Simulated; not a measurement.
Reactions of `C[Si]1([SeH])CO1`.

Program: an electronic-structure code. Geometries: PBE0-D4/def2-TZVP. ΔE: electronic, gas phase. CCSD(T)/CBS is the MP2 limit (def2-TZVPP, def2-QZVPP) plus CCSD(T) − MP2 in def2-TZVPP, frozen cores. This one scheme is used for every species. Functionals use def2-TZVPP. B3LYP here is the variant with VWN-RPA as its local correlation; programs differ in this. def2 core potentials past Kr. For Ge, In, Se outer-core shells are correlated without core-valence functions, which leaves a few kJ/mol of doubt a bond. Scalar relativity is left out up to krypton. Each species was taken in one conformer, which may not be the lowest.

| reaction | B3LYP-D4 (kcal/mol) | HF/CBS(def2) (kcal/mol) | CCSD(T)/CBS(def2) (kcal/mol) |
| --- | --- | --- | --- |
| `C[Si]1([SeH])CO1` + `[F][InH2]` → `[F][InH][SeH]` + `C[SiH]1CO1` | -9.2 | -12.3 | -9.9 |
| `C[Si]1([SeH])CO1` + `C=[N][AlH2]` → `[AlH2]/[N]=C\[SeH]` + `C[SiH]1CO1` | 17.3 | 20.3 | 19.9 |
| `C[Si]1([SeH])CO1` + `O[Si](O)(F)Cl` → `O[Si](O)(F)[SeH]` + `C[Si]1(Cl)CO1` | 1.6 | 2.5 | 2.1 |
| `C[Si]1([SeH])CO1` + `[F][InH][F]` → `[F][In]([F])[SeH]` + `C[SiH]1CO1` | -6.2 | -9.2 | -6.3 |
| `C[Si]1([SeH])CO1` + `N[Si](F)(Cl)Cl` → `F[Si]1([SeH])CO1` + `C[Si](N)(Cl)Cl` | 2.0 | 3.0 | 2.5 |
| `C[Si]1([SeH])CO1` + `C[O][GeH2][Cl]` → `C[O][GeH]([Cl])[SeH]` + `C[SiH]1CO1` | -1.4 | 0.3 | -0.1 |
| `C[Si]1([SeH])CO1` + `C[B](Cl)[GeH3]` → `C[B]([GeH3])[SeH]` + `C[Si]1(Cl)CO1` | -6.6 | -6.0 | -7.3 |
| `C[Si]1([SeH])CO1` + `N[SiH](F)S` → `N[SiH](F)[SeH]` + `C[Si]1(S)CO1` | 1.7 | 1.4 | 1.8 |
| `C[Si]1([SeH])CO1` + `[CH3][GeH]([F])[SH]` → `[CH3][GeH]([F])[SeH]` + `C[Si]1(S)CO1` | -2.2 | -2.3 | -1.7 |
| `C[Si]1([SeH])CO1` + `[OH][AlH][SiH3]` → `[OH][AlH][SiH2][SeH]` + `C[SiH]1CO1` | 2.6 | 2.4 | 2.5 |

Largest T1 diagnostic: 0.017, for `[F][InH][F]`.

Wall times of runs on species here (4 to 11 atoms): PBE0-D4/def2-TZVPP single point (25 runs), 0.9 to 16 s each on 2 to 4 threads; CCSD(T)/def2-TZVPP single point (25 runs), 3.9 s to 7 min each on 2 to 4 threads, plus one NVIDIA H100 GPU for 4 of the runs. They ran on various AMD EPYC, Arm Neoverse and Intel Xeon processors (where recorded). Some hosts and some GPUs were shared, and the program was a development build.
